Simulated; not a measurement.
(Me2Ga-mu-SbH2)2 (C₄H₁₆Ga₂Sb₂), 24 atoms. Hardware: 4 threads of Arm Neoverse V2 on a shared host.

In the def2 sets Sb takes a core potential; there is no spin–orbit coupling. Correlated methods freeze 30 core orbitals; core or outer-core shells of Ga, Sb are correlated, in sets that lack core-valence functions.

How many basis functions does each of these runs have, and roughly what does it cost? B2PLYP/def2-SVP, charge 1 doublet at the geometry of the charge 0 singlet, energy, from earlier orbitals; MP2/def2-SVP, charge 0 singlet, energy, from earlier orbitals; B2PLYP/def2-TZVP, charge 0 singlet, energy and forces, from earlier orbitals; PBE-D4/def2-SVP, charge 1 doublet, energy, from earlier orbitals; RPA@PBE/def2-SVP, charge 0 singlet, energy, from earlier orbitals; PBE0-D4/def2-SVP, charge 0 singlet, energy, from earlier orbitals; PBE0-D4/def2-TZVP, charge 0 singlet, energy, from earlier orbitals; PBE0-D4/def2-SVP, charge 0 triplet at the geometry of the charge 0 singlet, energy; PBE-D4/def2-SVP, charge 0 triplet at the geometry of the charge 0 singlet, energy, from earlier orbitals; BLYP-D4/def2-TZVP, charge 0 singlet, energy, from earlier orbitals; PBE-D4/def2-SVP, charge 0 singlet, energy, from earlier orbitals; r2SCAN-D4/def2-SVP, charge 0 singlet, relaxation, 15 steps.

Other jobs shared the machine, so times can vary by a factor of up to 3. A dash marks memory too small to be measured apart from the calling script's.

| run | functions | fitting or Cholesky vectors | wall time | peak host memory (GiB) |
| --- | --- | --- | --- | --- |
| PBE-D4/def2-SVP, charge 0 singlet, energy, from earlier orbitals | 252 | 2902 | 4.7 s | – |
| PBE-D4/def2-SVP, charge 1 doublet, energy, from earlier orbitals | 252 | 2902 | 8.5 s | – |
| BLYP-D4/def2-TZVP, charge 0 singlet, energy, from earlier orbitals | 416 | 2926 | 9 s | 1.2 |
| PBE0-D4/def2-SVP, charge 0 singlet, energy, from earlier orbitals | 252 | 2726 | 9.5 s | 1.2 |
| PBE-D4/def2-SVP, charge 0 triplet at the geometry of the charge 0 singlet, energy, from earlier orbitals | 252 | 2902 | 9.5 s | – |
| MP2/def2-SVP, charge 0 singlet, energy, from earlier orbitals | 252 | 2726 | 11 s | 1.1 |
| RPA@PBE/def2-SVP, charge 0 singlet, energy, from earlier orbitals | 252 | 2726 | 17 s | 1.2 |
| PBE0-D4/def2-SVP, charge 0 triplet at the geometry of the charge 0 singlet, energy | 252 | 2726 | 23 s | 1.8 |
| PBE0-D4/def2-TZVP, charge 0 singlet, energy, from earlier orbitals | 416 | 3132 | 25 s | 2.8 |
| B2PLYP/def2-SVP, charge 1 doublet at the geometry of the charge 0 singlet, energy, from earlier orbitals | 252 | 2726 | 29 s | 1.7 |
| r2SCAN-D4/def2-SVP, charge 0 singlet, relaxation, 15 steps | 252 | 2902 | 1.8 min | – |
| B2PLYP/def2-TZVP, charge 0 singlet, energy and forces, from earlier orbitals | 416 | 3155 | 1.9 min | 3.3 |
